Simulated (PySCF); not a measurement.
Calculation: TPSSh-D3(BJ)/def2-TZVP // PBE-D3(BJ)/def2-SVP in PySCF 2.14.0. All species are isolated molecules in the gas phase. 

Reference species: [Zr(CH3)4] (neutral, multiplicity 1).

```json
{
  "charge on the central atom (Mulliken)": "1.48 e",
  "LUMO": "-1.23 eV"
}
```

Changed species: [Zr(CH3)3(H)] (1 of 4 CH3 replaced by H; the reference has 0 of 4 CH3 replaced by H).

Give the shifts of the charge on the central atom (Mulliken) and LUMO.

the charge on the central atom (Mulliken) falls by 0.21 e, to 1.27 e; the LUMO falls by 0.32 eV, to -1.55 eV.
